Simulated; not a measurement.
A set of 12 reactions (group exchange), with CCSD(T)/CBS values in kJ/mol:

| reaction | ΔE |
| --- | --- |
| `C[SiH2]B(O)O` + `Oc1ccsc1` → `OB(O)c1ccsc1` + `C[SiH2]O` | -223.9 |
| `C=NBI` + `CCl` → `C=NBCCl` + HI | 61.4 |
| `BO[SiH](O)F` + CH₄ → `BO[SiH](C)F` + H₂O | 109.5 |
| `F[C@H]1O[Si@H]1[SiH3]` + `CO[SiH](N)Cl` → `CO[Si](N)([SiH3])Cl` + `FC1O[SiH2]1` | 7.8 |
| `BOCCC` + `N[SiH](F)CF` → `B[SiH](N)F` + `CCCOCF` | 198.6 |
| `O[SiH]([SiH3])[SeH]` + `COCF` → `COC(F)[SeH]` + `O[SiH2][SiH3]` | 130.9 |
| `O[Si]([SiH3])([SiH3])S` + `C=C` → `C=C[Si](O)([SiH3])[SiH3]` + H₂S | 66.8 |
| `CO[Si](C)(F)[SeH]` + GeH₄ → `CO[Si](C)(F)[GeH3]` + H₂Se | 57.7 |
| `O[SiH2][SnH2][SiH3]` + `OC=S` → `[SiH3]C=S` + `O[SiH2][SnH2][OH]` | -1.5 |
| `[CH3][AlH][SnH3]` + SiH₄ → `[SiH3][AlH][SnH3]` + CH₄ | -12.3 |
| `O[SiH2][TeH]` + `N[SiH2][AlH2]` → `N[SiH2][AlH][TeH]` + `O[SiH3]` | -64.1 |
| `[CH3][AlH][SnH3]` + `FBF` → `F[B](F)[SnH3]` + `[CH3][AlH2]` | 64.8 |

Computed with an electronic-structure code on PBE0-D4/def2-TZVP structures; ΔE is electronic, products minus reactants. CCSD(T)/CBS is the MP2 limit (def2-TZVPP, def2-QZVPP) plus CCSD(T) − MP2 in def2-TZVPP, frozen cores. This one scheme is used for every species. DFT in def2-TZVPP. B3LYP here is the variant with VWN-RPA as its local correlation; programs differ in this. def2 core potentials past Kr. For Ge, I, Se, Sn, Te outer-core shells are correlated without core-valence functions, which leaves a few kJ/mol of doubt a bond. Scalar relativity is left out up to krypton. One conformer a species, not always the lowest.

Task: Give the mean, mean absolute and largest difference (level minus CCSD(T)/CBS, kJ/mol) for: PBE-D4, PBE0-D4, B3LYP-D4, ωB97X-V, B2PLYP, r2SCAN, PBE0, HF/def2-TZVPP, MP2/def2-TZVPP, SCS-MP2/def2-TZVPP, CCSD/def2-TZVPP, MP2/def2-QZVPP, HF/CBS(def2), CCSD/CBS(def2). (Estimate.)

Result: the program gave:
```json
{"level": "PBE-D4", "mean": "2.1", "mean absolute": "9.6", "largest": "33.7"}
{"level": "PBE0-D4", "mean": "2.6", "mean absolute": "7.0", "largest": "30.3"}
{"level": "B3LYP-D4", "mean": "1.0", "mean absolute": "4.2", "largest": "13.6"}
{"level": "ωB97X-V", "mean": "0.3", "mean absolute": "5.5", "largest": "14.8"}
{"level": "B2PLYP", "mean": "1.2", "mean absolute": "2.8", "largest": "7.3"}
{"level": "r2SCAN", "mean": "3.0", "mean absolute": "4.9", "largest": "24.1"}
{"level": "PBE0", "mean": "3.0", "mean absolute": "7.1", "largest": "29.7"}
{"level": "HF/def2-TZVPP", "mean": "1.3", "mean absolute": "4.9", "largest": "19.1"}
{"level": "MP2/def2-TZVPP", "mean": "1.2", "mean absolute": "3.9", "largest": "-11.6"}
{"level": "SCS-MP2/def2-TZVPP", "mean": "-0.2", "mean absolute": "3.7", "largest": "-7.7"}
{"level": "CCSD/def2-TZVPP", "mean": "-1.1", "mean absolute": "2.7", "largest": "-4.8"}
{"level": "MP2/def2-QZVPP", "mean": "1.9", "mean absolute": "4.4", "largest": "-13.6"}
{"level": "HF/CBS(def2)", "mean": "1.3", "mean absolute": "5.3", "largest": "19.9"}
{"level": "CCSD/CBS(def2)", "mean": "-0.1", "mean absolute": "0.9", "largest": "-2.3"}
```

The largest T1 diagnostic in the set is 0.018, for `OC=S` (customary mark 0.02).

CCSD(T)/CBS is a level of theory with its own doubt, and the functionals carry their triple-zeta basis error, so these figures describe this set and don't rank the functionals.

Wall-clock times of runs on species here (2 to 16 atoms): PBE-D4/def2-TZVPP single point (46 runs), 0.2 to 14 s each on 2 to 4 threads, plus one NVIDIA H100 GPU for 6 of the runs; B3LYP-D4/def2-TZVPP single point (46 runs), 0.25 to 14 s each on 2 to 4 threads, plus one NVIDIA H100 GPU for 6 of the runs; wB97X-V/def2-TZVPP single point (46 runs), 0.45 to 18 s each on 2 to 4 threads, plus one NVIDIA H100 GPU for 6 of the runs; MP2/def2-QZVPP single point (33 runs), 3.6 to 34 s each on 2 to 4 threads, plus one NVIDIA H100 GPU for 6 of the runs; PBE0-D4/def2-TZVP relaxation (46 runs), 0.6 s to 2.2 min each on 2 to 4 threads, plus one NVIDIA H100 GPU for 6 of the runs; PBE0-D4/def2-TZVP vibrational analysis (32 runs), 0.8 s to 4.8 min each on 2 to 4 threads, plus one NVIDIA H100 GPU for 2 of the runs. They ran on various AMD EPYC, Arm Neoverse and Intel Xeon processors (where recorded). Some hosts and some GPUs were shared, so the times are rough. The program was a development build.
